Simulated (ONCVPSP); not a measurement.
## What one change does to a pseudopotential (Cm, ONCV)

```json
{"Element": "Cm (Z = 96)", "Generator": "ONCVPSP 4.0.1", "Type": "optimised norm-conserving Vanderbilt (ONCV)", "Functional": "LDA (Perdew-Wang 92)", "Relativity": "scalar-relativistic", "Frozen core": "[Xe] 4f14 5d10", "Valence charge": "18", "Reference configuration": "5f6 6s2 6p6 6d2 7s2", "Partial waves": "6s+7s: rc 2.45 bohr, ncon 3, nbas 6, qcut 6 1/bohr, 2 projectors; 6p: rc 2.55 bohr, ncon 4, nbas 8, qcut 5.7 1/bohr, 1 projector; 6d: rc 3.10 bohr, ncon 4, nbas 9, qcut 5.2 1/bohr, 2 projectors, debl 0.9 Ha; 5f: rc 1.65 bohr, ncon 4, nbas 9, qcut 10.8 1/bohr, local", "Local potential": "the f channel", "Core correction": "Teter function fitted to the true core (icmod 2), fcfact 0.65"}
```

Change: p: rc 3.7.

Cutoffs: the cutoffs (Ha) at which the residual kinetic energy of the hardest occupied pseudo-wave falls to 1 and 0.1 mHa per electron; they do not see the model core or the augmentation charge, which bear on the density cutoff. Errors are all-electron minus pseudo energies relative to the spin-unpolarised reference configuration.

Q: Predict the effect on cutoff, ghosts and configuration errors.

A: The potential gets neither clearly harder nor softer (45 Ha and 50 Ha → 45 Ha and 50 Ha); both files keep a bound ghost (p, s); the number of tests with a reliable result goes from 3 to 4; of the 3 tests that both files solve, the error grows in 2 and shrinks in 0 by more than 15 % and 0.3 meV (median size 120.0 → 138.5 meV).

```tsv
quantity	base	changed
cutoff, loose	45 Ha	45 Ha
cutoff, tight	50 Ha	50 Ha
loose cutoff by channel	s 10.0 Ha, p 5.9 Ha, d 6.4 Ha, f 45 Ha	s 10.0 Ha, p 6.9 Ha, d 6.4 Ha, f 45 Ha
bound ghosts	s, p	s, p
GHOST(+) flags under 300 eV	d at 66.4 eV	d at 66.4 eV
tests with a reliable result	3 of 4	4 of 4
error for 5f7 6s2 6p6 6d1 7s2, meV [ΔE -6.25 eV]	-140	-159
error for 5f7 6s2 6p6 6d1 7s1, meV [ΔE 1.13 eV]	-120	-139
error for 5f7 6s2 6p6 6d1 7s0, meV [ΔE 14.27 eV]	-96	-114
s: phases at 2.49 bohr within 0.05 rad from the reference energy up to (Ha; the scan ends near 5)	3.6	3.6
d: phases at 3.14 bohr within 0.05 rad from the reference energy up to (Ha; the scan ends near 5)	2.3	2.3
f: phases at 1.68 bohr within 0.05 rad from the reference energy up to (Ha; the scan ends near 5)	1.3	1.3
rms error of d²Exc/dni dnj with the model core, mHa	1.27	1.32
```

 A true bound ghost makes a file unfit for plane-wave use even where its test errors are small: the radial tests pick states by their node count and pass the ghost by.

Time and hardware: of two timed runs behind this, the shorter took 6.4 s of wall time and the longer 7.2 s, on one thread (processor not recorded).
